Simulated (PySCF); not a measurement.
Problem. What does the PBE0-D3(BJ)/def2-SVP structure of `ClB/C=C\[Se-]` look like in three dimensions? (Charge -1.)

Solution. 
```xyz
8
C2H3BClSe angstrom
Cl    -2.7997    0.9487    0.6099
B     -1.9509   -0.6342    0.6208
C     -0.4719   -0.8452    0.6508
C      0.6242    0.0193    0.6775
Se     0.7711    1.8378    0.6899
H     -2.7181   -1.5831    0.6004
H     -0.1785   -1.9081    0.6516
H      1.6008   -0.4954    0.6946
```

Any rigid rotation of these coordinates is as good. Atoms count from 1 in this order. The 5 heavy atoms lie in one plane (0.000 Å rms). Of the pairs four or more bonds apart, Cl1···Se5 is among the closest relative to their van der Waals radii: 3.68 Å, 101 % of the sum of Bondi's values. B2 (three-coordinate boron) is planar (angles 126.3°, 120.8° and 112.8°, sum 360.0°, 0.00 Å off the plane of its three neighbours). C4 (alkene CH carbon) is planar (angles 132.9°, 114.0° and 113.2°, sum 360.0°, 0.00 Å off the plane of its three neighbours).

Bonds between heavy atoms (Å): Cl1–B2 1.796, B2–C3 1.494, C3=C4 1.396, C4–Se5 1.824.

Computed, not measured: PBE0-D3(BJ)/def2-SVP geometry optimisation, gas phase in PySCF.

Point group: Cs (tolerance 0.08 Å). No frequency check. The geometry's basis has no diffuse functions, a weakness for an anion. Torsions: Cl1–B2–C3–C4 0°.

Hardware: Intel Xeon Platinum 8375C at 2.90 GHz, one thread, shared host. Cost: 24 s of wall time, 0.59 GiB resident at most. These figures are those of the optimisation.

One conformer stands for the species.
